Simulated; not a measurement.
A nudged elastic band was laid between two geometries of CH4BFO + H2 (10 atoms, charge 0, multiplicity 1).

All numbers below come from RKS PBE/6-31G* in the program.

```
movable images  : 8
climbing image  : no
spring          : 5.0 eV/Å²
optimiser       : quadratic models (default)
start path      : through a guess of the saddle point
force threshold : 0.03 eV/Å
iteration limit : 60
end points      : relaxed
```

Initial state:

```xyz
10
Properties=species:S:1:pos:R:3
B -0.111 -0.444 -0.377
F 0.109 -0.089 0.917
O 0.952 -0.899 -1.107
H 1.763 -0.901 -0.558
C -1.548 -0.336 -0.999
H -2.250 -1.006 -0.469
H -1.952 0.685 -0.880
H -1.563 -0.598 -2.068
H 0.535 2.936 1.945
H 0.420 2.225 1.731
```

Final state:

```xyz
10
Properties=species:S:1:pos:R:3
B 0.164 0.383 -0.474
F -0.345 0.703 2.147
O 1.293 -0.381 -0.482
H 1.086 -1.306 -0.727
C -1.283 -0.096 -0.855
H -1.356 -1.155 -1.163
H -1.940 0.052 0.022
H -1.704 0.529 -1.665
H 0.387 1.551 -0.187
H 0.055 1.293 1.517
```

**Question.** What changes between the two ends?

**Answer.** Bonds broken: B1–F2, H9–H10. Bonds formed: B1–H9, F2–H10. CH4BFO + H2 becomes CH5BO + FH.

**Question.** What energy profile does the band end with?

**Answer.** The run converged. The highest image is number 8 of 0 to 9, 1.70 eV above the first end and 0.04 eV above the last; the last end lies 1.65 eV above the first. The profile has 2 maxima (images 1, 8) with wells between them (image 2): this band takes more than one step, which may be the mechanism or a detour left from its start path. No image climbed, so the highest image needn't sit at the top of the path. The orbitals stay closed-shell, which can raise the energy where a bond breaks towards radicals; this wasn't checked here.

| image | path coordinate (Å) | energy (eV) | B1–F2 (Å) | H9–H10 (Å) | B1–H9 (Å) |
| --- | --- | --- | --- | --- | --- |
| 0 | 0.00 | 0.00 | 1.36 | 0.75 | 4.15 |
| 1 | 1.53 | 0.02 | 1.36 | 0.75 | 4.17 |
| 2 | 3.06 | 0.00 | 1.36 | 0.75 | 4.31 |
| 3 | 4.59 | 0.07 | 1.35 | 0.75 | 4.16 |
| 4 | 6.12 | 0.07 | 1.35 | 0.75 | 3.81 |
| 5 | 7.65 | 0.10 | 1.35 | 0.75 | 3.23 |
| 6 | 9.17 | 0.98 | 1.42 | 0.78 | 1.94 |
| 7 | 10.70 | 1.66 | 2.66 | 1.78 | 1.22 |
| 8 | 12.22 | 1.70 | 2.61 | 1.77 | 1.22 |
| 9 | 13.75 | 1.65 | 2.69 | 1.75 | 1.22 |

**Question.** What is the geometry of the highest image?

**Answer.** 
```xyz
10
Properties=species:S:1:pos:R:3
B 0.187 0.332 -0.464
F -0.393 1.014 1.987
O 1.232 -0.533 -0.298
H 0.941 -1.463 -0.394
C -1.278 -0.105 -0.848
H -1.288 -0.700 -1.782
H -1.712 -0.743 -0.057
H -1.960 0.748 -0.991
H 0.533 1.501 -0.367
H 0.095 1.522 1.348
```

The run took 14 min on 1 thread of Arm Neoverse V1 (shared host), peak memory 0.13 GiB.
